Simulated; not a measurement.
C₂H₂F, doublet, geometry from GFN2-xTB; the program with WB97X/6-31G**.

This input is right and runs as meant.

The input:
Input:
```yaml
crystal:
  periodic: [false, false, false]
  atoms:
    - {symbol: C, position_ang: [0.01269615, 0.41171885, -0.01137087]}
    - {symbol: C, position_ang: [1.19873388, -0.11100266, -0.02785296]}
    - {symbol: F, position_ang: [-1.19104254, -0.12604551, 0.03401395]}
    - {symbol: H, position_ang: [1.37985501, -1.18518672, -0.00369633]}
    - {symbol: H, position_ang: [2.07094770, 0.51529918, -0.06708620]}
basis:
  gaussian:
    orbitals: 6-31G__.json
hamiltonian:
  xc: {name: wB97X}
magnetization: {spin_polarized: true, initial_magnetization: 1}
```
The basis file holds 6-31G** in the JSON format of the Basis Set Exchange.

It converges to -177.08866 Eh.

Edit:
```diff
 magnetization: {spin_polarized: true, initial_magnetization: 1}
+total_charge: 0.5
```

### Question
What does the program do after this edit?

### Answer
The charge isn't a whole number. The program stops before any SCF cycle: `Error: invalid value for 'total_charge': a molecule in open space takes a whole number`.

Edit:
```diff
 crystal:
-  periodic: [false, false, false]
+  periodic: [true, true, true]
   atoms:
```

### Question
What does the program do after this edit?

### Answer
periodic was left true beside a Gaussian basis. The program stops before any SCF cycle: `Error: YAML parse error: error: line 2 column 3: crystal: missing field 'lattice' (a structure is typed as 'lattice' and 'atoms', a molecule's as 'atoms' in Å alone, or read from a run's directory, 'checkpoint')`.

Edit:
```diff
 magnetization: {spin_polarized: true, initial_magnetization: 1}
+accuracy: tight
```

### Question
Predict the outcome of the edited job.

### Answer
accuracy has a value that isn't offered. The program stops before any SCF cycle: `Error: YAML parse error: error: line 15 column 1: unknown variant 'tight', expected one of low, medium, high`.

Edit:
```diff
   atoms:
-    - {symbol: C, position_ang: [0.01269615, 0.41171885, -0.01137087]}
+    - {symbol: C, position: [0.01269615, 0.41171885, -0.01137087]}
```

### Question
Predict the outcome of the edited job.

### Answer
position was typed without its unit. The program stops before any SCF cycle: `Error: invalid value for 'crystal.atoms': an atom of a molecule in open space has symbol and position_ang alone`.
